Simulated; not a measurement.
Ideal-gas functions of ClH3OSiZn, SMILES `[SiH3][O][Zn][Cl]` at 298.15 K and 1 bar, from a frequency run at PBE0-D4/def2-TZVP.

Molar mass 147.95 g/mol, point group Cs (symmetry number 1), electronic degeneracy 1, moments of inertia 13.036, 507.045, 514.236 u Å². Harmonic wavenumbers (cm⁻¹, unscaled): 21, 55, 131, 144, 379, 544, 724, 729, 954, 959, 992, 1055, 2193, 2198, 2223.

Use S(trans) = R[1.5 ln M + 2.5 ln T − 1.1517]; rotational temperatures θ = 24.2544 K / I; S(rot) = R[ln(√π/σ · √(T³/θAθBθC)) + 1.5]; for each mode x = 1.438777 ν̃/T, S = R[x/(eˣ − 1) − ln(1 − e⁻ˣ)] and H = RT x/(eˣ − 1); 1 cm⁻¹ = 0.0119627 kJ/mol; R = 8.31446 J/(mol·K).

Question: By hand: the entropy, in J/(mol·K).

Answer: Translation 171.2. Rotation: θ = 1.8606, 0.0478, 0.0472 K, giving 111.0. Vibration, mode by mode: 27.35, 19.37, 12.26, 11.51, 4.36, 2.33, 1.17, 1.14, 0.47, 0.46, 0.40, 0.31, 0.00, 0.00, 0.00, in all 81.2. Electronic 0.0. Sum 363.4 J/(mol·K).

Question: By hand: H − E and G − E in kJ/mol, counted from the electronic energy.

Answer: Zero-point energy ½ × 13301 × 0.0119627 = 79.6; thermal vibration 10.3; translation, rotation and pV give 4 RT = 9.9. H − E = 99.8 kJ/mol, and G − E = 99.8 − 298.15 × 363.4/1000 = -8.5 kJ/mol.

Vibration gives 22 % of the entropy, 70.5 J/(mol·K) of it from the modes under 150 cm⁻¹: soft modes count most, and the harmonic formula is weakest for them. The sum counts one conformer and one mirror image; others add a mixing term.

Wall-clock times of runs on this molecule (7 atoms): PBE0-D4/def2-TZVP relaxation, 40 s; PBE0-D4/def2-TZVP vibrational analysis, 87 s. They ran on 4 threads of Arm Neoverse V1. The hosts were shared, and the program was a development build.
